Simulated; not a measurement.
Values are calculated unless marked as measured or tabulated.
The polonium ion Po+, 83 electrons, occupied as [Hg] 6p3.

Code: a radial shooting solver on a logarithmic mesh with Libxc functionals. Model: Dirac Kohn-Sham, PBE, spin-unpolarised, spherical densities, finite nucleus; open shells fill j = l - 1/2 first; Fermi nuclear charge, rms radius 5.5628 fm.

Energy parts (hartree):
part                       energy
total                 -22240.1304
kinetic                26096.2366
electron-nucleus      -56432.1161
Hartree                 8502.5304
exchange-correlation    -406.7814

Orbitals (lengths in bohr, moments of r in powers of bohr; <r^-3> diverges for s and p1/2):
orbital,occ.,eigenvalue (hartree),<1/r>,<r^-3>
1s1/2,2,-3419.253,105.1,-
2s1/2,2,-616.8255,26.11,-
2p1/2,2,-593.2288,26.08,-
2p3/2,4,-502.9689,20.52,25480
3s1/2,2,-149.8979,9.569,-
3p1/2,2,-139.1510,9.483,-
3p3/2,4,-118.8726,8.026,6077
3d3/2,4,-101.2074,7.927,1070
3d5/2,6,-96.92468,7.608,863.6
4s1/2,2,-35.07282,4.074,-
4p1/2,2,-30.36453,3.965,-
4p3/2,4,-25.33393,3.462,1516
4d3/2,4,-17.66163,3.269,244.0
4d5/2,6,-16.72279,3.157,192.2
4f5/2,6,-6.74550,2.836,43.52
5s1/2,2,-6.57282,1.718,-
4f7/2,8,-6.52582,2.794,41.14
5p1/2,2,-4.91383,1.599,-
5p3/2,4,-3.91723,1.414,296.5
5d3/2,4,-1.57629,1.144,33.69
5d5/2,6,-1.44983,1.101,25.90
6s1/2,2,-0.89375,0.6380,-
6p1/2,2,-0.53570,0.5271,-
6p3/2,1,-0.43477,0.4605,28.80

The highest occupied level is 6p3/2 at -11.831 eV. The density falls to 0.001 e/bohr^3 at r = 4.29 bohr. For comparison, the ionisation energy in NIST's Atomic Spectra Database is 19 eV (semi-empirical). In exact Kohn-Sham theory the highest level is minus the ionisation energy, but local and semilocal functionals leave it too shallow, through self-interaction and a potential that decays too fast; potentials with the right tail come closer. Summed over all electrons, <r^2> = 61.32 bohr^2, which gives a Langevin (diamagnetic) susceptibility term of -48.6 x 10^-6 cm^3/mol. The electron density at the nucleus is 3.216e+06 e/bohr^3.

Beside tabulated values, note that spin-unpolarised runs miss the spin-polarisation part of the exchange energy of open shells.

Cost: the calculation behind this took 0.13 s of wall time on one thread (processor not recorded).
